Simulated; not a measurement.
Ideal-gas functions of CH₄FGeIn (`[F][GeH]1[CH2][InH]1`) at 600 K and 1 bar, from a frequency run at PBE0-D4/def2-TZVP.

Molar mass 222.47 g/mol, point group C1 (symmetry number 1), electronic degeneracy 1, moments of inertia 68.162, 457.264, 477.048 u Å². Harmonic wavenumbers (cm⁻¹, unscaled): 81, 107, 232, 254, 323, 409, 438, 588, 645, 667, 690, 818, 851, 1352, 1836, 2097, 3050, 3156.

Use S(trans) = R[1.5 ln M + 2.5 ln T − 1.1517]; rotational temperatures θ = 24.2544 K / I; S(rot) = R[ln(√π/σ · √(T³/θAθBθC)) + 1.5]; for each mode x = 1.438777 ν̃/T, S = R[x/(eˣ − 1) − ln(1 − e⁻ˣ)] and H = RT x/(eˣ − 1); 1 cm⁻¹ = 0.0119627 kJ/mol; R = 8.31446 J/(mol·K).

Q: By hand: the entropy, in J/(mol·K).

A: Translation 190.8. Rotation: θ = 0.3558, 0.053, 0.0508 K, giving 125.9. Vibration, mode by mode: 21.95, 19.65, 13.30, 12.56, 10.64, 8.80, 8.28, 6.11, 5.47, 5.24, 5.02, 3.93, 3.69, 1.43, 0.56, 0.33, 0.05, 0.04, in all 127.0. Electronic 0.0. Sum 443.7 J/(mol·K).

Q: By hand: H − E and G − E in kJ/mol, counted from the electronic energy.

A: Zero-point energy ½ × 17594 × 0.0119627 = 105.2; thermal vibration 37.9; translation, rotation and pV give 4 RT = 20.0. H − E = 163.1 kJ/mol, and G − E = 163.1 − 600 × 443.7/1000 = -103.1 kJ/mol.

Vibration gives 29 % of the entropy, 41.6 J/(mol·K) of it from the modes under 150 cm⁻¹: soft modes count most, and the harmonic formula is weakest for them. The sum counts one conformer and one mirror image; others add a mixing term.

Wall times of runs on this molecule (8 atoms): PBE0-D4/def2-TZVP relaxation, 55 s; PBE0-D4/def2-TZVP vibrational analysis, 2.2 min. They ran on 4 threads of Intel Xeon Platinum 8259CL. The hosts were shared with other jobs. The program was a development build.
